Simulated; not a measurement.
All-electron atom: Cs in [Xe] 6s1.

Method: scalar-relativistic Kohn-Sham, PW91, spin-polarised, spherical densities, point nucleus; open shells are filled with parallel spins first (spin-orbit coupling, left out, can overturn this in heavy ions); computed with a radial shooting solver on a logarithmic mesh with Libxc functionals.

Energy parts (hartree):
| part | energy |
|---|---|
| total | -7787.9778 |
| kinetic | 8205.7036 |
| electron-nucleus | -18845.5859 |
| Hartree | 3044.9541 |
| exchange-correlation | -193.0495 |

Orbitals (lengths in bohr, moments of r in powers of bohr; <r^-3> diverges for s and p1/2):
| orbital | occ. | eigenvalue (hartree) | <r^2> | <r^-3> |
|---|---|---|---|---|
| 1s up | 1 | -1315.777 | 0.0009249 | - |
| 1s down | 1 | -1315.777 | 0.0009249 | - |
| 2s up | 1 | -206.3948 | 0.01483 | - |
| 2s down | 1 | -206.3947 | 0.01483 | - |
| 2p up | 3 | -185.1542 | 0.01177 | 6589 |
| 2p down | 3 | -185.1541 | 0.01177 | 6589 |
| 3s up | 1 | -42.90576 | 0.1022 | - |
| 3s down | 1 | -42.90563 | 0.1022 | - |
| 3p up | 3 | -36.07103 | 0.1023 | 1284 |
| 3p down | 3 | -36.07090 | 0.1023 | 1284 |
| 3d up | 5 | -26.03671 | 0.08840 | 176.7 |
| 3d down | 5 | -26.03660 | 0.08840 | 176.7 |
| 4s up | 1 | -8.09438 | 0.5447 | - |
| 4s down | 1 | -8.09413 | 0.5447 | - |
| 4p up | 3 | -5.90915 | 0.6221 | 262.7 |
| 4p down | 3 | -5.90885 | 0.6221 | 262.7 |
| 4d up | 5 | -2.72886 | 0.8153 | 28.50 |
| 4d down | 5 | -2.72844 | 0.8152 | 28.50 |
| 5s up | 1 | -0.98359 | 3.420 | - |
| 5s down | 1 | -0.98208 | 3.408 | - |
| 5p up | 3 | -0.49803 | 5.006 | 30.93 |
| 5p down | 3 | -0.49484 | 4.953 | 31.21 |
| 6s up | 1 | -0.08454 | 35.67 | - |

The highest occupied level is 6s up at -2.300 eV. Spin moment in Bohr magnetons: 1.

Cost: the run behind this took 0.27 s of wall time on one thread (processor not recorded).
